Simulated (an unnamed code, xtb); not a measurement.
**Relative energy of two isomers of C4H9ClGeO**

Structure X: `Cl[CH2][Ge@@H]1[CH2]CC[O]1`, a singlet. Structure Y: `C[C](C)(C=O)[GeH2][Cl]`, a singlet. Both are isolated molecules in the gas phase, relaxed with PBE-D3(BJ)/def2-SVP, each in the lowest conformer that the search found.

Problem. Which of the two would you expect CCSD(T)/def2-SVP + ΔMP2/def2-TZVPP electronic energies to favour?

Solution. Structure Y; the calculation gives E(Y) − E(X) = −9.8 kcal/mol.

The same difference at several levels:

| level | geometry | E(Y) − E(X) (kcal/mol) | departure from the last row (kcal/mol) | job, with rough time for the two |
| --- | --- | --- | --- | --- |
| GFN2-xTB | GFN2-xTB | −14.3 | −4.5 | optimisation |
| HF/STO-3G | GFN2-xTB | +9.1 | +18.9 | single point, 0.7 s |
| r2SCAN-D4/def2-SVP | GFN2-xTB | −12.8 | −3.0 | single point, 6.2 s |
| PBE-D3(BJ)/def2-SVP | PBE-D3(BJ)/def2-SVP | −14.4 | −4.6 | optimisation, 40 s |
| HF/def2-SVP | PBE-D3(BJ)/def2-SVP | −16.6 | −6.8 | part of the CCSD(T) run |
| MP2/def2-SVP | PBE-D3(BJ)/def2-SVP | −17.3 | −7.5 | part of the CCSD(T) run |
| CCSD(T)/def2-SVP | PBE-D3(BJ)/def2-SVP | −17.5 | −7.7 | single point |
| CCSD(T)/def2-SVP + ΔMP2/def2-TZVPP | PBE-D3(BJ)/def2-SVP | −9.8 |  | single point, 2.9 min |

As drawn, Y has 1 C–C, 1 C=O, 1 Cl–Ge, 1 Ge–H in place of 1 C–Cl, 1 C–Ge, 1 C–O, 1 Ge–O, 1 C–H. Structure X has a 5-membered ring, Y no ring.

HF/STO-3G puts the two in the other order. The largest departure from CCSD(T)/def2-SVP + ΔMP2/def2-TZVPP is that of HF/STO-3G, 18.9 kcal/mol. The last row adds to CCSD(T) the change of the MP2 difference between the two basis sets, here +7.7 kcal/mol, a large step that makes the value less sure.

With thermal terms from frequencies at re-optimised GFN2-xTB minima (ideal gas, soft modes damped towards free rotors, one conformer each, 298.15 K, 1 atm): the zero-point term adds −3.0 kcal/mol; ΔH is −11.8 and ΔG −13.7 kcal/mol.

The correlated steps freeze 19 core orbitals; the filled d shell of Ge is correlated, in a basis made for valence electrons. Mirror images aren't counted in ΔG. Codes used: unnamed code, xtb 6.7.1; the last row on 4 threads of Arm Neoverse V1 on a shared host.
